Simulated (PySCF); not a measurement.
Al(H)3(AsH3) (AlAsH6), SMILES [AlH3].[AsH3] (of its parts, which are bonded in the computed structure), neutral, multiplicity 1.

Coordinates come from a PBE0-D3(BJ)/def2-TZVP optimisation.

These are TDDFT-M06-2X/def2-SVPD (PySCF 2.14.0) values and carry that method's errors.

Vertical excitations; the highest root listed may be one member of a degenerate set. Gas-phase values at a fixed geometry. State labels are in the subgroup Cs.

Computed lowest excited states:
```tsv
state	symmetry	energy (eV)	λ (nm)	f	main pairs
S1	A"	6.53	190	0.000	HOMO−1→LUMO, HOMO−1→LUMO+3 (degenerate set)
S2	A'	6.53	190	0.000	HOMO→LUMO, HOMO→LUMO+3 (degenerate set)
S3	A"	7.06	176	0.000	HOMO−1→LUMO+1 46 %, HOMO→LUMO+2 45 %
S4	A'	7.11	174	0.001	HOMO→LUMO+1, HOMO−1→LUMO+2 (degenerate set)
S5	A"	7.11	174	0.002	HOMO→LUMO+2, HOMO−1→LUMO+1 (degenerate set)
S6	A'	7.22	172	0.002	HOMO−2→LUMO 33 %, HOMO−1→LUMO+2 32 %, HOMO→LUMO+1 31 %
S7	A"	7.34	169	0.036	HOMO−1→LUMO+3, HOMO−2→LUMO+2 (degenerate set)
S8	A'	7.34	169	0.037	HOMO→LUMO+3, HOMO−2→LUMO+1 (degenerate set)
S9	A"	7.36	168	0.087	HOMO−2→LUMO+2, HOMO−1→LUMO+3, HOMO−1→LUMO (degenerate set)
S10	A'	7.36	168	0.086	HOMO−2→LUMO+1, HOMO→LUMO+3, HOMO→LUMO (degenerate set)
T1	A'	6.17	201	0	HOMO→LUMO, HOMO→LUMO+3, HOMO−2→LUMO+1, HOMO→LUMO+6 (degenerate set)
T2	A"	6.18	201	0	HOMO−1→LUMO, HOMO−1→LUMO+3, HOMO−2→LUMO+2, HOMO−1→LUMO+6 (degenerate set)
T3	A"	6.41	193	0	HOMO−2→LUMO+2 (degenerate set)
T4	A'	6.41	193	0	HOMO−2→LUMO+1 (degenerate set)
```
Triplets are in the Tamm–Dancoff approximation, which puts them higher than full response would, so one can lie above its singlet here.
